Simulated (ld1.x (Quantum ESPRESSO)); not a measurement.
# LDA (PZ) TM dataset for Lr, fully relativistic all-electron reference.

* Element: Lr
* Generator: ld1.x (Quantum ESPRESSO) 7.5
* Type: norm-conserving Troullier–Martins (Kleinman–Bylander form)
* Functional: LDA (PZ)
* Relativity: fully relativistic
* Frozen core: [Rn]
* Valence charge: 17
* Reference configuration: 5f14 6d0 7s2 7p1
* Partial waves: 7p (bound): rc 4.15 bohr; 6d (bound, empty): rc 3.55 bohr; 5f (bound): rc 0.90 bohr; 7s (bound): rc 2.50 bohr
* Local potential: the s channel
* Core correction: a·sin(br)/r model core inside 0.80 bohr

Open shells are filled in proportion to 2j + 1 (rel_dist='average').

All-electron outer shells of the reference configuration (LDA (PZ), scalar-relativistic, ld1.x):

```csv
shell,level (eV),outermost node (bohr),outermost maximum (bohr)
6s,-73.99,0.62,1.07
6p,-32.61,0.72,1.32
5f,-14.47,0.35,0.76
7s,-6.82,1.40,2.79
6d,-3.21,0.86,2.02
7p,-1.99,1.84,4.22
```

Q: Is a potential produced?

A: No. ld1.x (Quantum ESPRESSO) 7.5 stopped with "run_pseudo: Errors in PS-KS equation": the pseudo-atom solver did not find the valence states with the expected number of nodes, which is the usual sign of a ghost state.

Cost: the run behind this lasted 0.69 s of wall time on one thread (processor not recorded).
